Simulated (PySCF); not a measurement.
Simulated absorption spectrum

CF3C(O)NHCH3, C₃H₄F₃NO.
Atom-mapped SMILES: `[CH3:1][NH:2][C:3](=[O:4])[C:5]([F:6])([F:7])[F:8]` (hydrogens: H9, H10, H11 on C1; H12 on N2)

Computed with TDDFT wB97X-D/def2-SVPD, vertical, gas phase, core orbitals frozen in the response in PySCF 2.14.0, density-fitted response routines. Isolated species at its GFN2-xTB geometry (one conformer only). Torsions of this conformer, `[CH3:1][NH:2][C:3](=[O:4])[C:5]([F:6])([F:7])[F:8]`: C1–N2–C3–O4 0°, N2–C3–C5–F6 60°.

Computed states:

```tsv
state	E (eV)	f
S1	5.74	0.0007
S2	7.24	0.214
S3	7.63	0.0014
S4	8.37	0.035
S5	8.69	0.021
S6	9.27	0.032
S7	9.32	0.0056
S8	9.68	0.0004
```

Each state is given a Gaussian of 0.3 eV full width at half maximum, with ε(max) = 2.175×10⁸ f / Δν̃ (Δν̃ the width in cm⁻¹). The cross-section is σ = 3.8235×10⁻²¹ ε cm², given in Mb (10⁻¹⁸ cm²). The width is an assumption, not a result. The curve ends short of the highest state used, and states not computed would add to its high-energy end.

Question: What does the envelope look like, and where are its maxima?

Answer: 
(E (eV), σ (Mb)): (5.29, 0.00), (5.36, 0.00), (5.43, 0.01), (5.50, 0.04), (5.57, 0.09), (5.64, 0.17), (5.71, 0.23), (5.78, 0.23), (5.85, 0.17), (5.91, 0.10), (5.98, 0.04), (6.05, 0.01), (6.12, 0.00), (6.19, 0.00), (6.26, 0.00), (6.33, 0.00), (6.40, 0.00), (6.47, 0.00), (6.53, 0.00), (6.60, 0.00), (6.67, 0.00), (6.74, 0.03), (6.81, 0.22), (6.88, 1.24), (6.95, 5.12), (7.02, 15.65), (7.09, 35.39), (7.15, 56.01), (7.22, 72.30), (7.29, 69.02), (7.36, 48.75), (7.43, 25.56), (7.50, 10.10), (7.57, 3.24), (7.64, 1.08), (7.71, 0.50), (7.77, 0.29), (7.84, 0.13), (7.91, 0.06), (7.98, 0.12), (8.05, 0.52), (8.12, 1.76), (8.19, 4.44), (8.26, 8.29), (8.33, 11.52), (8.40, 12.16), (8.46, 10.74), (8.53, 8.78), (8.60, 8.08), (8.67, 7.96), (8.74, 6.87), (8.81, 4.64), (8.88, 2.45), (8.95, 1.42), (9.02, 2.10), (9.08, 4.23)

Maxima: 216 nm (5.74 eV), ε about 63, made up of S1 (100%); 171 nm (7.24 eV), ε about 19000, made up of S2 (100%); 148 nm (8.38 eV), ε about 3200, made up of S4 (97%) (ε in L mol⁻¹ cm⁻¹; maxima over ε = 5, shares over 10%). At its high-energy end, 9.08 eV, the curve is still rising (ε about 1100, from S6).

Question: Coming from long wavelengths, where does ε first pass 100 L mol⁻¹ cm⁻¹?

Answer: At about 181 nm (6.83 eV), 1.09 eV above S1.

Question: On this curve, what absorbance would a 10⁻⁵ mol/L sample give at 222 nm over a 1 cm path?

Answer: 222 nm is 5.585 eV, where ε is about 29 L mol⁻¹ cm⁻¹, so A = ε c l ≈ 0.00029 (Beer–Lambert, with the gas-phase spectrum and the assumed width).

Question: What would ε be at 7.24 eV, the highest of these maxima, with half the width (0.15 eV)?

Answer: About 38400 L mol⁻¹ cm⁻¹ against 19300, a factor of about 2.00; a lone state at its own centre would give exactly 2.

Cost: the TDDFT wB97X-D/def2-SVPD run behind this (12 atoms in its input) took 34 s of wall time on one thread (processor not recorded).
